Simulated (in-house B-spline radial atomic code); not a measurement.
# U II (U+): [Rn] 5f3 7s2

Level of theory: Dirac-Kohn-Sham HSE06, spherical fractional occupations, exact exchange averaged over the configuration, Fermi nucleus of rms radius 5.8571 fm; calculated with a radial B-spline atomic code at the basis-set limit.

Z_r = [3n² - l(l+1)]/(2<r>); Z_e = n√(-2ε); the last column is Slater's effective charge. Values are occupation-weighted means over j. An effective charge above Z reflects the relativistic contraction of the inner shells.

```csv
shell,electrons,ε (eV),<r> (bohr),Z_r,Z_e,Slater
1s,2,-115850,0.01366,109.81,92.28,91.70
2s,2,-21691,0.05655,106.11,79.86,87.85
2p,6,-18374,0.0526,95.06,73.50,87.85
3s,2,-5502.2,0.1472,91.73,60.33,80.75
3p,6,-4561.2,0.1505,83.06,54.93,80.75
3d,10,-3597,0.1384,75.89,48.78,70.85
4s,2,-1418.8,0.32,74.99,40.85,64.25
4p,6,-1105.3,0.3424,67.17,36.05,64.25
4d,10,-746.83,0.3579,58.68,29.64,52.85
4f,14,-387.18,0.355,50.71,21.34,41.45
5s,2,-324.11,0.6693,56.03,24.40,34.35
5p,6,-225.25,0.7483,48.78,20.34,34.35
5d,10,-109.46,0.8855,38.96,14.18,20.85
6s,2,-57.381,1.478,36.54,12.32,11.70
6p,6,-32.559,1.801,29.43,9.28,11.70
5f,3,-11.797,1.453,21.68,4.66,13.30
7s,2,-10.165,3.716,19.78,6.05,3.85
```

The least bound orbital is 7s1/2 at -10.17 eV, and it is also the most diffuse (<r> = 3.716 bohr). The part-filled 5f shell lies below the filled 7s shell in orbital energy.

Spin-orbit splittings of the orbital energies (j = l + 1/2 above j = l - 1/2 when positive): 2p 3828 eV, 3p 884.2 eV, 3d 179.1 eV, 4p 231.2 eV, 4d 42.61 eV, 4f 11.07 eV, 5p 54.47 eV, 5d 8.135 eV, 6p 9.17 eV, 5f 0.8244 eV.

For the 1s electron the small component carries 12.7 % of the norm, the zero-frequency Breit interaction raises the level by 511.1 eV, self-energy by 350.3 eV, and vacuum polarisation lowers it by 87.28 eV.

Run time: the calculation behind this took 15 s on one thread (processor not recorded).
